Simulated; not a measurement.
`CB(Cl)CF` + `N=C=O` → `CB(Cl)N=C=O` + fluoromethane at 400 K and 1 bar (ligand exchange at a B–C bond).

Program: an electronic-structure code. Geometries: PBE0-D4/def2-TZVP. ΔE: electronic, gas phase. CCSD(T)/CBS adds triple-zeta CCSD(T) − MP2 to the extrapolated MP2 energy (def2 sets, frozen cores). This one scheme is used for every species. One conformer a species, not always the lowest.

```csv
species,CCSD(T)/CBS energy (Eh),H − E (kJ/mol),S (J/(mol·K))
`CB(Cl)CF`,-663.52447,218.2,380.4
`N=C=O`,-168.51995,72.4,252.4
`CB(Cl)N=C=O`,-692.44878,178.6,394.3
`CF`,-139.63461,117.5,234.3
```

H − E and S are ideal-gas, rigid-rotor, harmonic terms from PBE0-D4/def2-TZVP, for one conformer and one mirror image of each species. 1 Eh = 2625.50 kJ/mol, R = 8.31446 J/(mol·K).

Q: By hand: ΔE, ΔH, ΔS and ΔG.

A: ΔE = (-692.44878) + (-139.63461) − (-663.52447) − (-168.51995) = -0.03897 Eh = -102.3 kJ/mol. Δ(H − E) = 178.6 + 117.5 − 218.2 − 72.4 = 5.5, so ΔH = -96.8 kJ/mol. ΔS = 394.3 + 234.3 − 380.4 − 252.4 = -4.2 J/(mol·K). ΔG = -96.8 − 400 × (-4.2)/1000 = -95.1 kJ/mol.

Q: By hand: the equilibrium constant, and the temperature at which ΔG would vanish if ΔH and ΔS stayed fixed.

A: log₁₀ K = −ΔG/(RT ln 10) = 12.4. ΔG = 0 at ΔH/ΔS = 23048 K, far beyond where these terms or the molecules hold.

The number of gas molecules stays the same, so ΔS is small and ΔH decides. A doubt of 5 kJ/mol in ΔE shifts log₁₀ K by 0.7 here. Other conformers and mirror images would add mixing entropy, several J/(mol·K) or more a flexible species. Modes under 60 cm⁻¹, often nearly free rotors, make the harmonic entropy too high. These are equilibria of isolated gas molecules and say nothing of rates. Largest T1 diagnostic: 0.018 (customary marks: 0.02 for closed shells, 0.045 for open ones).

Wall times of runs on species here (4 to 10 atoms): PBE0-D4/def2-TZVP relaxation (4 runs), 4.2 s to 2.7 min each; PBE0-D4/def2-TZVP vibrational analysis (4 runs), 7.5 s to 2.2 min each. They ran on 2 to 4 threads of Arm Neoverse V1 or Intel Xeon Platinum 8488C (where recorded). Some hosts were shared, and the program was a development build.
